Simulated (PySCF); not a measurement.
Cartesian coordinates in Å; atom numbers follow the order of the lines, from 1:
```xyz
13

O    -2.4077    0.0574   -0.8714
C    -1.6952   -0.3377    0.2800
C    -0.2217   -0.1148    0.1516
C     0.8347   -0.9747    0.1072
C     1.9939   -0.1728   -0.0382
C     1.5555    1.1123   -0.0780
O     0.2174    1.1609    0.0371
H    -2.1917    0.9781   -1.0606
H    -2.0720    0.2034    1.1626
H    -1.8908   -1.4035    0.4083
H     0.7954   -2.0423    0.1720
H     3.0071   -0.5119   -0.1052
H     2.0708    2.0461   -0.1831
```

Level of theory: NMR shieldings at PBE0/pcSseg-1/GIAO, geometry: GFN2-xTB, in PySCF (single conformer, equivalent nuclei averaged, non-relativistic Hamiltonian, in vacuum).

Predict the 2D correlation tables (HSQC, COSY, HMBC).

Answers



HSQC (one-bond C–H):
```csv
δH,δC
7.51 (H13),146.9 (C6)
6.62 (H12),117.5 (C5)
6.53 (H11),114.7 (C4)
4.91 (H9/H10),63.3 (C2)
```

COSY cross peaks (H two or three bonds apart, from the bond graph; peaks can be absent where the dihedral angle is near 90°):
```csv
δH,δH
7.51 (H13),6.62 (H12)
6.62 (H12),6.53 (H11)
```

HMBC (two and three bonds, from the bond graph):
```csv
δH,δC
7.51 (H13),"161.4 (C3), 117.5 (C5), 114.7 (C4)"
6.62 (H12),"161.4 (C3), 146.9 (C6), 114.7 (C4)"
6.53 (H11),"161.4 (C3), 146.9 (C6), 117.5 (C5), 63.3 (C2)"
4.91 (H9/H10),"161.4 (C3), 114.7 (C4)"
```

Scale: 1H and 13C vs TMS (reference shieldings calculated alike).

Short H···H contacts in this conformer between protons four or more bonds apart (candidates for NOE cross peaks, intensity ∝ r⁻⁶): H10···H11 2.77 Å.

Exchangeable OH/NH protons stand at their gas-phase positions; hydrogen bonding in a real sample shifts them, mostly to higher δ. Shifts are as computed. Against solution values, carbons near 30 ppm lie about +3 ppm off and those near 130 ppm about +5 ppm. Of 246 compounds with measured shifts, 49 miss one by over three times the rms of a fit or turn the order of signals round; such compounds aren't used in these exercises.

Time and hardware: the PBE0/pcSseg-1 NMR shielding run behind this (13 atoms in its input) took 11 s of wall time on one thread (processor not recorded).
